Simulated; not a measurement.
Cartesian coordinates in Å:
```
O 0.9792 0.8008 -1.3945
Ge 1.2436 0.8769 0.3853
C -0.4190 0.2007 1.1120
Ge -1.1812 -1.2380 0.0156
O -1.5251 -0.5984 -1.6024
H 1.7513 1.0243 -1.9171
H 1.5528 2.3399 0.7633
H 2.4477 -0.0237 0.7296
H -1.1477 1.0117 1.1720
H -0.2395 -0.1684 2.1254
H -0.1765 -2.4104 -0.0533
H -2.5331 -1.7136 0.5696
H -0.7525 -0.1018 -1.9056
```

Total charge 0; spin multiplicity 1.

(1) List the PBE0/def2-TZVPP orbital energies in eV (the Gaussian-basis code of the program). (Best estimate.)

Results:

(1) The calculation gave: Occupied: -10860.43, -10859.96, -1358.64, -1358.17, -1208.46, -1208.45, -1208.44, -1207.99, -1207.99, -1207.98, -522.78, -521.81, -278.42, -171.41, -170.96, -121.25, -121.18, -121.17, -120.76, -120.74, -120.73, -34.21, -34.05, -34.04, -33.97, -33.97, -33.74, -33.60, -33.58, -33.53, -33.52, -27.73, -26.75, -19.87, -15.73, -14.97, -13.56, -12.50, -11.78, -10.74, -10.42, -10.01, -9.76, -9.39, -8.73, -8.44, -7.90. Lowest empty: -0.06, 0.84, 1.08, 1.20, 1.57, 2.02, 2.17, 2.68.
